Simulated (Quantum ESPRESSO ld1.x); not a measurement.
Species: Fm35+. Configuration: [Kr] 4d10 4f14 5s2 5p3. All-electron calculation, Dirac Kohn-Sham, PBEsol, spin-unpolarised, spherical densities, point nucleus; open shells are shared between the two j in proportion to 2j + 1. Program: ld1.x of Quantum ESPRESSO 7.5.

Radial electron density D(r) = 4 pi r^2 rho(r):

r (bohr)  D(r) (e/bohr)
0.00142           55.68
0.001614          63.76
0.001849          73.21
0.002101          82.85
0.002388          93.12
0.002736          104.5
0.00311           115.5
0.003535          126.3
0.004017          136.6
0.004602          146.5
0.005231          154.2
0.005945          159.8
0.006757          163.1
0.007741          163.6
0.008799          161.4
0.01              157.0
0.01137           151.3
0.01302           145.4
0.0148            141.7
0.01682           141.3
0.01927           145.8
0.0219            155.0
0.02489           167.6
0.02829           181.2
0.03241           192.6
0.03684           196.9
0.04187           193.1
0.04759           182.4
0.05452           168.6
0.06197           159.8
0.07043           160.4
0.08069           171.6
0.09171           185.9
0.1042            193.7
0.1185            187.4
0.1357            165.6
0.1543            141.0
0.1753            125.4
0.1993            125.0
0.2283            134.9
0.2595            139.9
0.2949            130.5
0.3352            107.0
0.384             76.30
0.4364            51.54
0.496             34.22
0.5683            22.00
0.6459            13.57
0.7341            7.198
0.8343            3.074
0.9558           0.9311
1.086            0.2205
1.235           0.03683
1.403          0.004154
1.608         0.0002518

D(r) has 4 maxima, at r = 0.00738, 0.0371, 0.106, 0.257 bohr, and minima at 0.0160, 0.0655, 0.187 bohr, inside which lie 2.13, 10.76, 30.43 electrons.

The run behind this took 0.68 s of wall time on one thread (processor not recorded).
